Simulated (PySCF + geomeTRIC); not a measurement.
Species: CH2BN, SMILES `B[N+]#[C-]` (charge 0, multiplicity 1).

### Question
Give a relaxed geometry from M06-2X/def2-TZVP (PySCF + geomeTRIC).

### Answer
The end point of this relaxation, planar with a linear B–N–C unit (the atoms follow the SMILES, hydrogens last).
Cartesian coordinates (Å) in one orientation:
```xyz
5

B     -0.581     0.007    -0.152
N      0.847    -0.014    -0.072
C      2.017    -0.027    -0.007
H     -1.187    -0.820     0.439
H     -1.092     0.851    -0.804
```
